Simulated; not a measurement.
Starting geometry of a relaxation: [GeHF4]−, start shape: square pyramidal, H at the apex, trans F/F, F/F.

```xyz
6

Ge     0.0000     0.0000    -0.0064
H      0.0000     0.0000     1.5115
F      1.7403     0.0000    -0.3763
F      0.0000     1.7403    -0.3763
F     -1.7403     0.0000    -0.3763
F      0.0000    -1.7403    -0.3763
```
Charge -1, spin multiplicity 1.

Method: B3LYP (VWN5)/def2-TZVPD, restricted.

After 5 energy evaluations the energy has fallen by 0.089 eV and the intended bonds are there, in a shape that is square pyramidal, H at the apex, trans F/F, F/F. The end point (C4v): first-order saddle, 89i cm⁻¹. The lowest imaginary mode moves mainly F4, F3, F6, F5. The symmetry of the start probably held the run here.
Followed downhill from there, the structure relaxes by a further 0.138 eV and now the bonds are those of the previous point, in a shape that is trigonal bipyramidal, trans F/F (now against before: sorted bond angles differing by up to 36°). The end point (C2v): minimum.

Final geometry:
Bond lengths (Å): Ge1–H2 1.545, Ge1–F3 1.831, Ge1–F4 1.768, Ge1–F5 1.831, Ge1–F6 1.768; angles (°): H2–Ge1–F3 90.5, H2–Ge1–F4 122.8, H2–Ge1–F5 90.5, H2–Ge1–F6 122.8, F3–Ge1–F4 89.7, F3–Ge1–F5 178.9, F3–Ge1–F6 89.7, F4–Ge1–F5 89.7, F4–Ge1–F6 114.4, F5–Ge1–F6 89.7.

Bonds are judged by distance (1.2 times the sum of covalent radii, 1.32 for bridging hydrogen, 1.5 where pieces are held stiffly; atoms across a flat four-ring of two O, N, S or halogen bridges, and doubly bridged s-block atoms, are not joined).
